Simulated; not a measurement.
Ta3+, 70 electrons, occupied as [Xe] 4f14 5d2. All-electron calculation, scalar-relativistic Kohn-Sham, BLYP, spin-polarised, spherical densities, finite nucleus; open shells are filled with parallel spins first (spin-orbit coupling, left out, can overturn this in heavy ions); Fermi nuclear charge, rms radius 5.3507 fm. Program: a radial shooting solver on a logarithmic mesh with Libxc functionals.

Unscreened Slater integrals over Kohn-Sham orbitals (hartree). They are taken over the spin-up orbitals.

integral      value
F0(5d,5d)   0.48994
F2(5d,5d)   0.25622
F4(5d,5d)   0.16922
F0(5d,4f)   0.62959
F2(5d,4f)   0.14647
F4(5d,4f)  0.069234
G1(5d,4f)  0.060452
G3(5d,4f)  0.051006
G5(5d,4f)  0.039319
F0(5d,5p)   0.56553
F2(5d,5p)   0.27385
G1(5d,5p)   0.32236
G3(5d,5p)   0.19872
F0(5d,5s)   0.58799
G2(5d,5s)   0.20203
F0(4f,4f)    1.4501
F2(4f,4f)   0.69348
F4(4f,4f)   0.43596
F6(4f,4f)   0.31390
F0(4f,5p)   0.85603
F2(4f,5p)   0.27678
G2(4f,5p)   0.12865
G4(4f,5p)   0.10209
F0(4f,5s)   0.96816
G3(4f,5s)   0.15968
F0(5p,5p)   0.70255
F2(5p,5p)   0.37889
F0(5p,5s)   0.75271
G1(5p,5s)   0.50134
F0(5s,5s)   0.81889

Derived for the open shells (J is the average intra-shell exchange parameter used in DFT+U). 5d: Racah B = F2/49 - 5 F4/441 = 0.003310 hartree, C = 35 F4/441 = 0.01343 hartree, C/B = 4.06, F4/F2 = 0.660, J = (F2 + F4)/14 = 0.03039 hartree.

Cost: the run behind this took 0.25 s on one thread (processor not recorded).
